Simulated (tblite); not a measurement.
Compound: C6H12OS2.
Z-matrix (Å and degrees, GFN2-xTB geometry), rows numbered from 1:
```
C 
O   1  1.4031
C   2  1.4085  1  112.82
C   3  1.5310  2  109.03  1  -178.30
C   4  1.5375  3  111.93  2   -58.54
C   5  1.5214  4  115.52  3   -65.81
S   6  1.8300  5  111.32  4   -64.64
S   7  2.0365  6   97.80  5    65.01
C   4  1.5263  3  110.78  2   174.17
H   1  1.0973  2  111.23  3    60.14
H   1  1.0975  2  111.40  3   -61.08
H   1  1.0879  2  106.69  3   179.52
H   3  1.1000  2  110.27  1    59.59
H   3  1.1020  2  110.01  1   -58.55
H   4  1.0966  3  106.74  2    57.65
H   5  1.0916  4  107.33  3    55.15
H   5  1.0931  4  108.62  3   172.01
H   6  1.0884  5  112.52  4    56.63
H   6  1.0887  5  110.48  4   178.98
H   9  1.0900  4  111.07  3  -177.02
H   9  1.0890  4  110.99  3   -54.98
```

Computed values, GFN2-xTB/tblite, gas phase, harmonic and unscaled. Against measured fundamentals such values can be off by several per cent, at times by over 20. One conformer, not necessarily the lowest.

Harmonic wavenumbers (cm⁻¹): 47.6, 83.3, 100.2, 145.5, 208.4, 223.7, 251.9, 276.5, 317.8, 355.7, 424.6, 469.7, 512.5, 601.8, 668.9, 689.2, 818.1, 849.5, 893.1, 950.2, 993.4, 999.2, 1023.8, 1061.5, 1102.4, 1121.4, 1131.7, 1150.9, 1154.4, 1164.5, 1210.6, 1222.3, 1233.9, 1258.0, 1289.1, 1327.3, 1349.1, 1364.0, 1409.0, 1431.3, 1434.9, 1463.2, 1469.1, 1491.1, 1502.2, 2838.6, 2882.2, 2892.4, 2916.9, 2924.4, 2971.2, 2985.6, 2991.1, 3003.3, 3004.3, 3010.0, 3031.0.

A = 2116, B = 717.0, C = 645.2 MHz; mass 164.033 u (most abundant isotopes); point group C1, symmetry number 1.

Question: Zero-point energy?

Answer: ½Σν̃ = 37849 cm⁻¹ = 452.77 kJ/mol.

Question: Entropy at 500 K, 1 bar (ideal gas, RRHO, classical rotation)?

Answer: Translation 183.21, rotation 132.70, vibration 214.26: S = 530.2 J/(mol K).

Question: And Cp and H(500 K) − H(0)?

Answer: Cp = 254.02 J/(mol K), of which vibrations give 220.76 (their classical limit is 57 R = 473.9); H(500 K) − H(0) = 72.49 kJ/mol without the zero-point energy, 55.86 from vibrations.

Question: Which modes carry the vibrational entropy at 500 K?

Answer: 47.6 cm⁻¹: 24.85; 83.3 cm⁻¹: 20.21; 100.2 cm⁻¹: 18.68; 145.5 cm⁻¹: 15.61; 208.4 cm⁻¹: 12.69; 223.7 cm⁻¹: 12.12 J/(mol K); the other 51 give 110.10 together.

Question: Blend soft modes into free rotors: weight 1/[1 + (100 cm⁻¹/ν̃)⁴] for the oscillator and the rest for a rotor with moment μB/(μ + B), μ = h/(8π²ν), B = 10⁻⁴⁴ kg m². What vibrational entropy results?

Answer: 200.35 J/(mol K) in place of 214.26, which changes −T·S at 500 K by +6.96 kJ/mol.

Question: What must be added to the electronic energy to get the Gibbs energy at 500 K and 1 bar?

Answer: ZPE + [H(500 K) − H(0)] − T·S = 452.77 + 72.49 − 265.09 = 260.17 kJ/mol.

Question: How do the functions run with temperature in this model?

Answer: 
| T (K) | S (J/(mol K)) | Cp (J/(mol K)) | H − H(0) (kJ/mol) | G − H(0) (kJ/mol) | ln q(vib) |
| --- | --- | --- | --- | --- | --- |
| 100 | 296.9 | 79.8 | 5.43 | -24.26 | 1.62 |
| 200 | 365.7 | 122.6 | 15.60 | -57.54 | 4.27 |
| 300 | 423.7 | 167.1 | 30.04 | -97.05 | 6.96 |
| 800 | 670.1 | 340.5 | 162.83 | -373.26 | 20.24 |
| 1000 | 750.3 | 377.8 | 234.86 | -515.46 | 25.23 |

q(vib) and H(0) count from the zero-point level.

Hindered rotation and anharmonicity are outside this model. Other conformers, if any are populated, would add a mixing term that is left out. The structure is chiral; the term R ln 2 for an equal mix with its mirror image is left out.

The run took 0.83 s on Arm Neoverse V2, one thread, on a shared host. The figure is for the frequency step alone.
